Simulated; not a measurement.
Reactions of GaH₅N₂S (`[NH2][Ga]([NH2])[SH]`).

Calculated with an electronic-structure code (gas phase, PBE0-D4/def2-TZVP geometries, no zero-point term in ΔE). CCSD(T)/CBS is the MP2 limit (def2-TZVPP, def2-QZVPP) plus CCSD(T) − MP2 in def2-TZVPP, frozen cores. This one scheme is used for every species. DFT in def2-TZVPP. B3LYP here is the variant with VWN-RPA as its local correlation; programs differ in this. def2 core potentials past Kr. For Ga, V, Zr outer-core shells are correlated without core-valence functions, which leaves a few kJ/mol of doubt a bond. Scalar relativity is left out up to krypton. One conformer a species, not always the lowest.

```tsv
reaction	PBE-D4 (kcal/mol)	ωB97M-V (kcal/mol)	B3LYP-D4 (kcal/mol)	PBE0-D4 (kcal/mol)	CCSD(T)/CBS(def2) (kcal/mol)
`[NH2][Ga]([NH2])[SH]` + `[OH][Zr]([OH])([F])[SH]` → `[NH2][Ga]([NH2])[F]` + `[OH][Zr]([OH])([SH])[SH]`	19.0	19.2	18.8	18.8	18.3
`[NH2][Ga]([NH2])[SH]` + `C[N](C)[V](=[NH])([NH2])[NH2]` → `C[N](C)[Ga]([NH2])[SH]` + `[NH]=[V]([NH2])([NH2])[NH2]`	4.8	4.3	4.2	4.5	6.2
`[NH2][Ga]([NH2])[SH]` + `COC[SiH2]F` → `[NH2][Ga]([SH])[SiH2]F` + `COCN`	5.4	9.8	8.2	6.9	11.1
`[NH2][Ga]([NH2])[SH]` + H₂O → `[NH2][Ga]([NH2])[OH]` + H₂S	9.3	8.1	8.1	9.9	8.6
`[NH2][Ga]([NH2])[SH]` + `CO[SiH](O)F` → `C[O][Ga]([NH2])[NH2]` + `O[SiH](F)S`	20.0	22.7	22.4	21.8	22.6
`[NH2][Ga]([NH2])[SH]` + H₂S → `[NH2][Ga]([SH])[SH]` + NH₃	-15.4	-14.0	-14.4	-15.4	-13.4
`[NH2][Ga]([NH2])[SH]` + `CNC` → `C[N](C)[Ga]([NH2])[SH]` + NH₃	-1.0	0.1	-0.9	-0.4	-0.8
`[NH2][Ga]([NH2])[SH]` + `FB[SiH2][SiH3]` → `[NH2][GaH][NH2]` + `FB(S)[SiH2][SiH3]`	-3.4	-1.8	-1.7	-2.0	-0.6
`[NH2][Ga]([NH2])[SH]` + H–F → `[NH2][Ga]([NH2])[F]` + H₂S	0.3	-1.4	-1.4	0.9	0.7
`[NH2][Ga]([NH2])[SH]` + CH₄ → `[CH3][Ga]([NH2])[SH]` + NH₃	8.3	9.2	9.7	8.8	9.6
```

Largest T1 diagnostic: 0.032, for `[NH]=[V]([NH2])([NH2])[NH2]`, so its coupled-cluster energy is less sure.

Wall-clock times of runs on species here (2 to 18 atoms): PBE-D4/def2-TZVPP single point (25 runs), 0.2 to 16 s each on 2 to 4 threads, plus one NVIDIA H100 GPU for 2 of the runs; PBE0-D4/def2-TZVP vibrational analysis (20 runs), 0.8 s to 8.5 min each on 2 to 4 threads, plus one NVIDIA H100 GPU for 2 of the runs. They ran on various AMD EPYC, Arm Neoverse and Intel Xeon processors (where recorded). Some hosts and some GPUs were shared, and the program was a development build.
